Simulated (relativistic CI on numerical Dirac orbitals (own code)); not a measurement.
**Calculated levels, Md L**

Method of calculation: Dirac-Coulomb-Breit CI, orbitals from a KLI potential per configuration, QED by a radiative potential, unscaled Slater integrals (own radial code, finite nucleus).

CI space (outside the closed core [Ar] 3d10): 4s²4p⁶4d¹⁰4f⁶, 4s²4p⁶4d⁹4f⁷, 4s²4p⁶4d¹⁰4f⁵5s, 4s²4p⁵4d¹⁰4f⁷, 4s²4p⁶4d¹⁰4f⁵5p, 4s²4p⁶4d¹⁰4f⁴5s², 4s4p⁶4d¹⁰4f⁷, 4p⁶4d¹⁰4f⁸, 4s²4p⁶4d¹⁰4f⁵6s, 4s²4p⁵4d¹⁰4f⁵5s², 4s²4p⁶4d¹⁰4f⁵7s. Levels of other configurations are missing.

| No. | Configuration | Term | J | E (eV) | % | Landé g | Lifetime (s) | jj configuration (%) |
| --- | --- | --- | --- | --- | --- | --- | --- | --- |
| 41 | 4s²4p⁶4d¹⁰4f⁶ | ³G | 5 | 66.1677 | 29 | 1.133 | 2.62e-05 | 4f5/2^4 4f7/2^2 (88) |
| 42 | 4s²4p⁶4d¹⁰4f⁶ | ³I | 6 | 66.3210 | 22 | 1.060 | 7.19e-06 | 4f5/2^3 4f7/2^3 (50) |
| 43 | 4s²4p⁶4d¹⁰4f⁶ | ³D | 1 | 66.9625 | 31 | 1.012 | 2.94e-06 | 4f5/2^3 4f7/2^3 (67) |
| 44 | 4s²4p⁶4d¹⁰4f⁶ | ³F | 3 | 67.5545 | 24 | 1.148 | 2.91e-06 | 4f5/2^3 4f7/2^3 (83) |
| 45 | 4s²4p⁶4d¹⁰4f⁶ | ¹I | 6 | 68.3444 | 19 | 1.063 | 6.41e-06 | 4f5/2^3 4f7/2^3 (54) |
| 46 | 4s²4p⁶4d¹⁰4f⁶ | ³P | 1 | 68.6161 | 38 | 1.113 | 5.19e-06 | 4f5/2^4 4f7/2^2 (56) |
| 47 | 4s²4p⁶4d¹⁰4f⁶ | ⁵G | 2 | 69.2520 | 21 | 1.022 | 9.00e-06 | 4f5/2^4 4f7/2^2 (56) |
| 48 | 4s²4p⁶4d¹⁰4f⁶ | ⁷F | 4 | 69.8359 | 23 | 1.123 | 4.39e-06 | 4f5/2^3 4f7/2^3 (65) |
| 49 | 4s²4p⁶4d¹⁰4f⁶ | ⁷F | 5 | 70.0417 | 31 | 1.116 | 4.37e-06 | 4f5/2^3 4f7/2^3 (72) |
| 50 | 4s²4p⁶4d¹⁰4f⁶ | ³O | 10 | 71.0764 | 40 | 1.047 | 9.18e-06 | 4f5/2^3 4f7/2^3 (97) |
| 51 | 4s²4p⁶4d¹⁰4f⁶ | ⁵L | 7 | 71.4690 | 30 | 1.078 | 5.70e-06 | 4f5/2^3 4f7/2^3 (89) |
| 52 | 4s²4p⁶4d¹⁰4f⁶ | ³F | 2 | 71.6334 | 27 | 1.031 | 4.64e-06 | 4f5/2^3 4f7/2^3 (57) |
| 53 | 4s²4p⁶4d¹⁰4f⁶ | ⁵D | 3 | 72.2916 | 23 | 1.082 | 6.85e-06 | 4f5/2^3 4f7/2^3 (65) |
| 54 | 4s²4p⁶4d¹⁰4f⁶ | ⁵L | 8 | 72.3098 | 39 | 1.029 | 6.33e-06 | 4f5/2^3 4f7/2^3 (90) |
| 55 | 4s²4p⁶4d¹⁰4f⁶ | ⁵L | 9 | 72.4720 | 46 | 1.048 | 1.19e-05 | 4f5/2^3 4f7/2^3 (91) |
| 56 | 4s²4p⁶4d¹⁰4f⁶ | ³H | 4 | 73.2203 | 20 | 1.007 | 9.29e-06 | 4f5/2^3 4f7/2^3 (63) |
| 57 | 4s²4p⁶4d¹⁰4f⁶ | ³D | 3 | 73.6360 | 22 | 1.060 | 1.04e-05 | 4f5/2^4 4f7/2^2 (52) |
| 58 | 4s²4p⁶4d¹⁰4f⁶ | ³O | 11 | 73.9306 | 63 | 1.031 | 2.03e-05 | 4f5/2^3 4f7/2^3 (100) |
| 59 | 4s²4p⁶4d¹⁰4f⁶ | ⁵H | 6 | 74.5498 | 27 | 1.036 | 6.27e-06 | 4f5/2^3 4f7/2^3 (89) |
| 60 | 4s²4p⁶4d¹⁰4f⁶ | ³O | 12 | 74.6365 | 51 | 1.035 | 4.89e-01 | 4f5/2^3 4f7/2^3 (99) |
| 61 | 4s²4p⁶4d¹⁰4f⁶ | ⁵G | 5 | 74.6862 | 26 | 1.101 | 4.66e-06 | 4f5/2^3 4f7/2^3 (94) |
| 62 | 4s²4p⁶4d¹⁰4f⁶ | ⁵H | 5 | 74.7153 | 26 | 1.047 | 5.42e-06 | 4f5/2^3 4f7/2^3 (91) |
| 63 | 4s²4p⁶4d¹⁰4f⁶ | ³H | 4 | 74.9498 | 25 | 0.969 | 8.98e-06 | 4f5/2^3 4f7/2^3 (66) |
| 64 | 4s²4p⁶4d¹⁰4f⁶ | ⁵G | 6 | 75.7033 | 34 | 1.123 | 6.13e-06 | 4f5/2^3 4f7/2^3 (85) |
| 65 | 4s²4p⁶4d¹⁰4f⁶ | ³K | 7 | 75.8380 | 39 | 1.068 | 1.00e-05 | 4f5/2^3 4f7/2^3 (98) |
| 66 | 4s²4p⁶4d¹⁰4f⁶ | ⁵P | 1 | 76.0620 | 36 | 1.421 | 3.82e-06 | 4f5/2^3 4f7/2^3 (97) |
| 67 | 4s²4p⁶4d¹⁰4f⁶ | ⁵K | 9 | 76.1058 | 33 | 1.061 | 7.12e-06 | 4f5/2^3 4f7/2^3 (98) |
| 68 | 4s²4p⁶4d¹⁰4f⁶ | ³P | 0 | 76.1198 | 44 |  | 4.05e-06 | 4f5/2^3 4f7/2^3 (59) |
| 69 | 4s²4p⁶4d¹⁰4f⁶ | ³K | 8 | 76.1575 | 35 | 1.052 | 1.08e-05 | 4f5/2^3 4f7/2^3 (86) |
| 70 | 4s²4p⁶4d¹⁰4f⁶ | ⁵G | 3 | 76.6074 | 27 | 1.031 | 5.09e-06 | 4f5/2^3 4f7/2^3 (87) |
| 71 | 4s²4p⁶4d¹⁰4f⁶ | ⁵G | 4 | 77.0623 | 24 | 1.035 | 6.43e-06 | 4f5/2^3 4f7/2^3 (85) |
| 72 | 4s²4p⁶4d¹⁰4f⁶ | ³F | 2 | 77.3554 | 20 | 1.079 | 8.15e-06 | 4f5/2^3 4f7/2^3 (63) |
| 73 | 4s²4p⁶4d¹⁰4f⁶ | ³H | 5 | 77.4870 | 23 | 1.010 | 8.77e-06 | 4f5/2^3 4f7/2^3 (94) |
| 74 | 4s²4p⁶4d¹⁰4f⁶ | ³M | 8 | 77.6515 | 44 | 1.023 | 7.89e-06 | 4f5/2^3 4f7/2^3 (95) |
| 75 | 4s²4p⁶4d¹⁰4f⁶ | ³N | 10 | 78.0226 | 47 | 1.021 | 3.40e-05 | 4f5/2^3 4f7/2^3 (98) |
| 76 | 4s²4p⁶4d¹⁰4f⁶ | ³H | 6 | 78.0474 | 23 | 1.068 | 6.69e-06 | 4f5/2^3 4f7/2^3 (85) |
| 77 | 4s²4p⁶4d¹⁰4f⁶ | ³K | 7 | 78.5744 | 29 | 1.055 | 1.01e-05 | 4f5/2^3 4f7/2^3 (95) |
| 78 | 4s²4p⁶4d¹⁰4f⁶ | ³H | 6 | 78.9505 | 27 | 1.139 | 1.49e-05 | 4f5/2^4 4f7/2^2 (51) |
| 79 | 4s²4p⁶4d¹⁰4f⁶ | ⁵G | 3 | 79.0566 | 27 | 0.973 | 4.73e-06 | 4f5/2^3 4f7/2^3 (93) |
| 80 | 4s²4p⁶4d¹⁰4f⁶ | ³D | 2 | 79.3637 | 26 | 1.156 | 1.06e-05 | 4f5/2^3 4f7/2^3 (70) |
| 81 | 4s²4p⁶4d¹⁰4f⁶ | ³H | 4 | 79.4140 | 27 | 0.981 | 5.54e-06 | 4f5/2^3 4f7/2^3 (90) |
| 82 | 4s²4p⁶4d¹⁰4f⁶ | ¹M | 9 | 79.7671 | 55 | 1.011 | 1.83e-04 | 4f5/2^3 4f7/2^3 (99) |
| 83 | 4s²4p⁶4d¹⁰4f⁶ | ³K | 7 | 79.8175 | 28 | 1.040 | 1.29e-05 | 4f5/2^3 4f7/2^3 (91) |
| 84 | 4s²4p⁶4d¹⁰4f⁶ | ³G | 3 | 80.3233 | 31 | 0.971 | 9.06e-06 | 4f5/2^3 4f7/2^3 (85) |
| 85 | 4s²4p⁶4d¹⁰4f⁶ | ³I | 5 | 80.8663 | 34 | 0.981 | 9.27e-06 | 4f5/2^3 4f7/2^3 (95) |

Energies count from the lowest computed level; lifetimes are radiative, by E1, M1, E2, M2 decay to levels of this space only. Filled j subshells are mostly left out of the jj labels.

The mean weight of the leading LS term, summed over parents, in these 45 levels is 31 %, and that of the leading jj configuration (from the same eigenvectors) 81 %, so jj coupling describes them better and the LS labels are nominal.

At this charge energies of transitions that change n are usually good to better than 1 %, and those within a shell (Δn = 0) to a few per cent.

LS names give the leading component of a level, which can be under half, so a name can repeat, a term be missing and a line seem to break the LS rules.

Timing: the run behind this took 10 s on one thread (processor not recorded).
